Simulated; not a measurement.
Results of a calculation; reference values are marked as such.
Species: Th3+. Configuration: [Rn] 5f1. Level of theory: scalar-relativistic Kohn-Sham, exchange-only LDA, spin-polarised, spherical densities, point nucleus; open shells are filled with parallel spins first (spin-orbit coupling, left out, can overturn this in heavy ions) (a radial shooting solver on a logarithmic mesh with Libxc functionals).

Unscreened Slater integrals over Kohn-Sham orbitals (hartree). They are taken over the spin-up orbitals.

| integral | value |
|---|---|
| F0(5f,5f) | 0.57374 |
| F2(5f,5f) | 0.28059 |
| F4(5f,5f) | 0.18052 |
| F6(5f,5f) | 0.13144 |
| F0(5f,6p) | 0.51254 |
| F2(5f,6p) | 0.24514 |
| G2(5f,6p) | 0.18769 |
| G4(5f,6p) | 0.13469 |
| F0(5f,6s) | 0.57513 |
| G3(5f,6s) | 0.20018 |
| F0(5f,5d) | 0.70032 |
| F2(5f,5d) | 0.30979 |
| F4(5f,5d) | 0.19294 |
| G1(5f,5d) | 0.34999 |
| G3(5f,5d) | 0.21426 |
| G5(5f,5d) | 0.15207 |
| F0(6p,6p) | 0.47981 |
| F2(6p,6p) | 0.26329 |
| F0(6p,6s) | 0.52155 |
| G1(6p,6s) | 0.32741 |
| F0(6p,5d) | 0.58362 |
| F2(6p,5d) | 0.19690 |
| G1(6p,5d) | 0.060986 |
| G3(6p,5d) | 0.057537 |
| F0(6s,6s) | 0.58275 |
| F0(6s,5d) | 0.68476 |
| G2(6s,5d) | 0.12340 |
| F0(5d,5d) | 0.96308 |
| F2(5d,5d) | 0.51040 |
| F4(5d,5d) | 0.34686 |

Derived for the open shells (J is the average intra-shell exchange parameter used in DFT+U). 5f: F4/F2 = 0.643, F6/F2 = 0.468, J = (286 F2 + 195 F4 + 250 F6)/6435 = 0.02305 hartree.

Timing: the calculation behind this needed 0.37 s of wall time on one thread (processor not recorded).
